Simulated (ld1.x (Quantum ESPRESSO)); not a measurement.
# Transferability test, TM potential for Th (Z = 90)

- Element: thorium
- Generator: ld1.x (Quantum ESPRESSO) 7.5
- Type: norm-conserving Troullier–Martins (Kleinman–Bylander form)
- Functional: LDA (PZ)
- Relativity: fully relativistic
- Frozen core: [Xe] 4f14
- Valence charge: 22
- Reference configuration: 5d10 5f0 6s2 6p6 6d2 7s2 7p0
- Partial waves: 6s (bound): rc 1.60 bohr; 5d (bound): rc 1.10 bohr; 5f (bound, empty): rc 1.40 bohr; 6p (bound): rc 2.40 bohr
- Local potential: the p channel
- Core correction: a·sin(br)/r model core inside 1.00 bohr

Open shells are filled in proportion to 2j + 1 (rel_dist='average').

Occupied shells without a wave of their own: 6d, 7s. They enter only through the test configuration that unscreens the potential, and ld1.x also counts them in the model core charge.

Energies are relative to the spin-unpolarised reference configuration 5d10 5f0 6s2 6p6 6d2 7s2 7p0; without spin polarisation the order of configurations can differ from experiment. The p channel is local and has no spin–orbit splitting in the pseudo-atom.

ld1.x takes every shell without a wave as core, so the model core holds the 6d, 7s electrons as well and exchange and correlation see them twice. This cancels in the reference configuration, but the file is broken for other ones, and its errors say nothing about a proper core correction.

| valence configuration | charge | ΔE all-electron (eV) | error AE − PS (meV) |
| --- | --- | --- | --- |
| 5d10 5f0 6s2 6p6 6d2 7s1 7p0 | +1 | 7.092 | -777 |
| 5d10 5f0 6s2 6p6 6d2 7s0 7p0 | +2 | 19.560 | -2118 |
| 5d10 5f0 6s2 6p6 6d1 7s0 7p0 | +3 | 38.548 | -899 |
| 5d10 5f0 6s2 6p5 6d2 7s2 7p0 | +1 | 28.440 | +531 |
| 5d9 5f0 6s2 6p6 6d2 7s2 7p0 | +1 | 98.054 | +605 |
| 5d10 5f0 6s2 6p6 6d2.5 7s1.5 7p0 | 0 | 0.705 | -836 |
| 5d10 5f1 6s2 6p6 6d1 7s1 7p0 | +1 | 6.980 | +407 |

Levels in the configuration 5d10 5f0 6s2 6p6 6d2.5 7s1.5 7p0:

```tsv
level	all-electron (eV)	pseudo (eV)
5d j=3/2	-94.030	-94.714
5d j=5/2	-87.162	-87.841
6s j=1/2	-45.381	-45.897
6p j=1/2	-28.881	-23.696
6p j=3/2	-20.977	-23.696
6d j=3/2	-3.234	-2.216
6d j=5/2	-2.731	-1.995
7s j=1/2	-4.393	-5.175
```

These tests converged, but a pseudo level misses the all-electron one widely, so the file describes the atom poorly there or has found another state: 5d10 5f0 6s2 6p6 6d2 7s1 7p0: 6p by 5.4 eV; 5d10 5f0 6s2 6p6 6d2 7s0 7p0: 6p by 4.9 eV; 5d10 5f0 6s2 6p6 6d1 7s0 7p0: 6p by 5.7 eV; 5d10 5f0 6s2 6p5 6d2 7s2 7p0: 6p by 6.2 eV; 5d9 5f0 6s2 6p6 6d2 7s2 7p0: 6p by 7.1 eV; 5d10 5f0 6s2 6p6 6d2.5 7s1.5 7p0: 6p by 5.2 eV; 5d10 5f1 6s2 6p6 6d1 7s1 7p0: 6p by 5.6 eV.

A Bessel basis up to 400 Ry misses an occupied level by 5.17 Ry, so cutoffs and ghosts were not judged. The potential misses its own reference levels by up to 5.7 eV, so it is not fit for use.

Time and hardware: the run behind this took 2.6 s (wall time) on one thread (processor not recorded).
